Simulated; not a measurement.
The xenon ion Xe3+, 51 electrons, occupied as [Kr] 4d10 5s2 5p2 6s1 (not the ground configuration).

Method: scalar-relativistic Kohn-Sham, PBE, spin-polarised, spherical densities, finite nucleus; open shells are filled with parallel spins first (spin-orbit coupling, left out, can overturn this in heavy ions); Fermi nuclear charge, rms radius 4.7859 fm; computed with a radial shooting solver on a logarithmic mesh with Libxc functionals.

Energy parts (eV):
part                       energy
total                 -202560.385
kinetic                213005.975
electron-nucleus      -488322.434
Hartree                 77799.037
exchange-correlation    -5042.963

Orbitals (lengths in bohr, moments of r in powers of bohr; <r^-3> diverges for s and p1/2):
orbital,occ.,eigenvalue (eV),<r^2>,<r^-3>,<r^4>,<r>
1s up,1,-34410.23,0.0009638,-,2.434e-06,0.02666
1s down,1,-34410.11,0.0009638,-,2.434e-06,0.02666
2s up,1,-5388.560,0.01549,-,0.0004121,0.1146
2s down,1,-5388.503,0.01549,-,0.0004121,0.1146
2p up,3,-4839.387,0.01228,6169,0.0002986,0.1003
2p down,3,-4839.291,0.01228,6169,0.0002986,0.1003
3s up,1,-1133.298,0.1073,-,0.01747,0.3064
3s down,1,-1133.195,0.1073,-,0.01747,0.3064
3p up,3,-955.9006,0.1074,1191,0.01832,0.3044
3p down,3,-955.7842,0.1074,1191,0.01832,0.3044
3d up,5,-692.7970,0.09325,164.0,0.01582,0.2809
3d down,5,-692.6863,0.09324,164.0,0.01582,0.2808
4s up,1,-236.2156,0.5792,-,0.4919,0.7162
4s down,1,-235.9668,0.5787,-,0.4903,0.7161
4p up,3,-179.9930,0.6645,238.5,0.6681,0.7640
4p down,3,-179.7242,0.6629,238.6,0.6631,0.7633
4d up,5,-97.9633,0.8864,25.46,1.312,0.8723
4d down,5,-97.5481,0.8770,25.63,1.276,0.8683
5s up,1,-54.9316,3.319,-,15.86,1.723
5s down,1,-52.7388,3.296,-,15.74,1.716
5p up,2,-41.2355,4.330,35.15,27.47,1.964
5p down,0,-38.9256,4.346,35.49,27.82,1.966
6s up,1,-20.7309,14.78,-,300.3,3.648

The highest occupied level is 6s up at -20.731 eV. The configuration is held as typed, so some empty levels lie below it. The electron density at the nucleus is 2.807e+05 e/bohr^3 (large components only). The spin density at the nucleus is 23.50 e/bohr^3 (1s -0.38, 2s 0.17, 3s 0.09, 4s 0.21, 5s -2.67, 6s 26.07).

Time and hardware: the run behind this took 0.29 s on one thread (processor not recorded).
